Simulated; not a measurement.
`C[SiH](F)B[SiH3]` + `BO` → `OBB[SiH3]` + `C[SiH2]F` at 500 K and 1 bar (formal exchange of groups at a B–Si bond).

Gas-phase electronic energies from the program, PBE0-D4/def2-TZVP geometries. CBS: MP2 limit from def2 TZ/QZ plus the TZ coupled-cluster correction, frozen cores. This one scheme is used for every species. Each species was taken in one conformer, which may not be the lowest.

```tsv
species	CCSD(T)/CBS energy (Eh)	H − E (kJ/mol)	S (J/(mol·K))
`C[SiH](F)B[SiH3]`	-745.64129	282.1	481.4
`BO`	-101.80414	113.6	256.0
`OBB[SiH3]`	-417.44314	212.6	399.7
`C[SiH2]F`	-430.00374	180.6	331.4
```

H − E and S are ideal-gas, rigid-rotor, harmonic terms from PBE0-D4/def2-TZVP, for one conformer and one mirror image of each species. 1 Eh = 2625.50 kJ/mol, R = 8.31446 J/(mol·K).

Q: By hand: ΔE, ΔH, ΔS and ΔG.

A: ΔE = (-417.44314) + (-430.00374) − (-745.64129) − (-101.80414) = -0.00145 Eh = -3.8 kJ/mol. Δ(H − E) = 212.6 + 180.6 − 282.1 − 113.6 = -2.5, so ΔH = -6.3 kJ/mol. ΔS = 399.7 + 331.4 − 481.4 − 256.0 = -6.3 J/(mol·K). ΔG = -6.3 − 500 × (-6.3)/1000 = -3.1 kJ/mol.

Q: By hand: the equilibrium constant, and the temperature at which ΔG would vanish if ΔH and ΔS stayed fixed.

A: log₁₀ K = −ΔG/(RT ln 10) = 0.3. ΔG = 0 at ΔH/ΔS = 1000 K, though so small a ΔH makes that figure unsure.

TΔS isn't small against ΔH here. The sign of ΔG lies within the doubt. A doubt of 5 kJ/mol in ΔE shifts log₁₀ K by 0.5 here. Other conformers and mirror images would add mixing entropy, several J/(mol·K) or more a flexible species. Modes under 60 cm⁻¹, often nearly free rotors, make the harmonic entropy too high. These are equilibria of isolated gas molecules and say nothing of rates. Largest T1 diagnostic: 0.014 (customary marks: 0.02 for closed shells, 0.045 for open ones).

Wall-clock times of runs on species here (5 to 13 atoms): PBE0-D4/def2-TZVP relaxation (4 runs), 3.9 s to 1.9 min each; PBE0-D4/def2-TZVP vibrational analysis (4 runs), 13 s to 2.2 min each. They ran on 2 to 4 threads of AMD EPYC 7R13 or Arm Neoverse V1 (where recorded). Some hosts were shared, and the program was a development build.
